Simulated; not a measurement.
A set of 12 reactions (group exchange), with CCSD(T)/CBS values in kJ/mol:

| reaction | ΔE |
| --- | --- |
| `OC(F)[SiH2]Br` + `CC` → `CC[SiH2]Br` + `OCF` | -27.4 |
| `F[Si](F)(Cl)[S][GeH2][Cl]` + CH₃SH → `S[CH2][GeH2][Cl]` + `F[Si](F)(S)Cl` | 57.8 |
| `COB(C)N` + `NB(O)Cl` → `CB(N)B(O)Cl` + `CON` | 456.1 |
| `C#CSC` + `ClBCl` → `C#CB(Cl)Cl` + CH₃SH | -69.5 |
| `C=NBC[SiH3]` + `[CH3][AlH][Cl]` → `[SiH3][CH2][AlH][Cl]` + `C=NBC` | -3.8 |
| `CBCBO` + `CS[SiH3]` → `CS[SiH2]BO` + `CBC` | 42.9 |
| `F[Si]O[SiH3]` + `C=O` → `F[SiH]` + `O=CO[SiH3]` | 162.7 |
| `CCCO` + `BOC` → `BOCCO` + `CC` | -6.5 |
| `BCB(C)O` + `[SiH3][SiH2]Cl` → `B[SiH]([SiH3])Cl` + `CB(C)O` | 31.7 |
| `C[SiH2]C` + `NBF` → `C[SiH2]BN` + `CF` | 250.7 |
| `CCCCCCCCO` + CH₄ → `CCCCO` + `CCCCC` | 7.8 |
| `N#[C][In]([F])[Cl]` + GeH₄ → `[F][In]([Cl])[GeH3]` + `C#N` | -54.5 |

Isolated molecules relaxed with PBE0-D4/def2-TZVP; ΔE leaves out vibrations. CBS: MP2 limit from def2 TZ/QZ plus the TZ coupled-cluster correction, frozen cores. This one scheme is used for every species. Functionals use def2-TZVPP. B3LYP here is the variant with VWN-RPA as its local correlation; programs differ in this. def2 core potentials past Kr. For Br, Ge, In outer-core shells are correlated without core-valence functions, which leaves a few kJ/mol of doubt a bond. Scalar relativity is left out up to krypton. One conformer a species, not always the lowest.

Give the mean, mean absolute and largest difference (level minus CCSD(T)/CBS, kJ/mol) for: PBE-D4, B3LYP-D4, ωB97X-V, B2PLYP, PBE, r2SCAN, B3LYP, MP2/def2-TZVPP, SCS-MP2/def2-TZVPP, CCSD(T)/def2-TZVPP, HF/def2-QZVPP, SCS-MP2/def2-QZVPP, HF/CBS(def2), CCSD/CBS(def2). (An estimate is asked.)

The program gave:
```tsv
level	mean	mean absolute	largest
PBE-D4	-5.5	8.7	-27.3
B3LYP-D4	-0.9	3.7	8.9
ωB97X-V	-1.0	3.9	-10.7
B2PLYP	0.5	1.7	-4.6
PBE	-6.2	8.8	-27.3
r2SCAN	-0.5	2.8	-10.5
B3LYP	-1.8	3.7	-8.4
MP2/def2-TZVPP	3.9	4.6	14.6
SCS-MP2/def2-TZVPP	2.5	3.1	10.8
CCSD(T)/def2-TZVPP	0.0	2.0	10.2
HF/def2-QZVPP	4.0	7.3	26.8
SCS-MP2/def2-QZVPP	2.8	3.4	8.5
HF/CBS(def2)	4.1	7.4	27.0
CCSD/CBS(def2)	0.3	1.4	5.5
```

The largest T1 diagnostic in the set is 0.016, for `O=CO[SiH3]` (customary mark 0.02).

CCSD(T)/CBS is a level of theory with its own doubt, and the functionals carry their triple-zeta basis error, so these figures describe this set and don't rank the functionals.

Wall times of runs on species here (3 to 27 atoms): PBE-D4/def2-TZVPP single point (46 runs), 0.3 to 12 s each on 2 to 5 threads, plus one NVIDIA H100 GPU for 3 of the runs; wB97X-V/def2-TZVPP single point (46 runs), 0.75 to 23 s each on 2 to 5 threads, plus one NVIDIA H100 GPU for 3 of the runs; MP2/def2-QZVPP single point (35 runs), 4.3 to 47 s each on 2 to 5 threads, plus one NVIDIA H100 GPU for 4 of the runs; PBE0-D4/def2-TZVP vibrational analysis (38 runs), 1.7 s to 5.2 min each on 2 to 4 threads. They ran on various AMD EPYC, Arm Neoverse and Intel Xeon processors (where recorded). Some hosts and some GPUs were shared, so the times are rough. The program was a development build.
